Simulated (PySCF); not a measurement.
Precursor series metal swap MX4 OCH3. All species are isolated molecules in the gas phase. One relaxed conformer stands for each flexible species; it need not be the lowest.

B3LYP has the VWN-RPA correlation part, as in Gaussian. 

A: M = W, oxo
B: M = Nb, oxo ([Nb(=O)(OCH3)3])
C: M = Ta, oxo ([Ta(=O)(OCH3)3])
D: M = Hf ([Hf(OCH3)4])
E: M = Cr, dioxo ([Cr(=O)2(OCH3)2])
F: M = V, oxo

**Question.** Order them by HOMO–LUMO gap (lowest first) at the level B3LYP-D3(BJ)/def2-TZVP // BP86-D3(BJ)/def2-SVP in PySCF.

**Answer.** E (4.63 eV), A (5.33 eV), F (5.49 eV), B (7.07 eV), D (7.22 eV), C (7.76 eV)
